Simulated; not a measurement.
Reactions of F₂GeH₂O (`[OH][GeH]([F])[F]`).

Computed with an electronic-structure code on PBE0-D4/def2-TZVP structures; ΔE is electronic, products minus reactants. CCSD(T)/CBS is the MP2 limit (def2-TZVPP, def2-QZVPP) plus CCSD(T) − MP2 in def2-TZVPP, frozen cores. This one scheme is used for every species, atoms too. DFT in def2-TZVPP. Open shells (•) are unrestricted, without spin–orbit coupling. Spin–orbit coupling would lower the free atoms: a little for F, O; clearly for Ge. For Ge outer-core shells are correlated without core-valence functions, so the limit isn't a true one: a few kJ/mol of doubt a bond, and 10 to 20 or more in all where bonds break to atoms. Scalar relativity is left out up to krypton. Each species was taken in one conformer, which may not be the lowest.

```csv
reaction,CCSD(T)/def2-SVP (kJ/mol),r2SCAN-D4 (kJ/mol),PBE-D4 (kJ/mol),PBE0-D4 (kJ/mol),CCSD(T)/CBS(def2) (kJ/mol)
`[OH][GeH]([F])[F]` → `[OH][Ge]([F])[F]`• + H•,383,364,350,365,397
`[OH][GeH]([F])[F]` + NH₃ → `[NH2][GeH]([OH])[F]` + H–F,59,57,51,49,45
`[OH][GeH]([F])[F]` + H₂O → `[OH][GeH]([OH])[F]` + H–F,31,30,28,27,25
`[OH][GeH]([F])[F]` → 2 F• + Ge• + 2 H• + O•,1967,2129,2156,2081,2145
`[OH][GeH]([F])[F]` + H₂ → `[F][GeH2][F]` + H₂O,33,36,28,25,29
`[OH][GeH]([F])[F]` + `F[C](F)F`• → `[OH][Ge]([F])[F]`• + `FC(F)F`,-73,-84,-98,-88,-82
`[OH][GeH]([F])[F]` → `[F][GeH][F]`• + `[OH]`•,458,451,456,453,486
`[OH][GeH]([F])[F]` + CH₃SH → `C[S][GeH]([F])[F]` + H₂O,13,-3,-11,-9,-5
`[OH][GeH]([F])[F]` → `[F][Ge][F]` + H₂O,100,91,60,82,77
```

Largest T1 diagnostic: 0.015, for `[F][Ge][F]`.

Wall-clock times of runs on species here (2 to 9 atoms): CCSD(T)/def2-SVP single point (16 runs), 0.1 to 41 s each; r2SCAN-D4/def2-TZVPP single point (16 runs), 0.2 to 7.5 s each; CCSD(T)/def2-QZVPP single point (8 runs), 0.15 to 44 s each; PBE0-D4/def2-TZVP vibrational analysis (16 runs), 0.15 s to 2.5 min each. They ran on 2 to 4 threads of various AMD EPYC, Arm Neoverse and Intel Xeon processors (where recorded). Some hosts were shared, so the times are rough. The program was a development build.
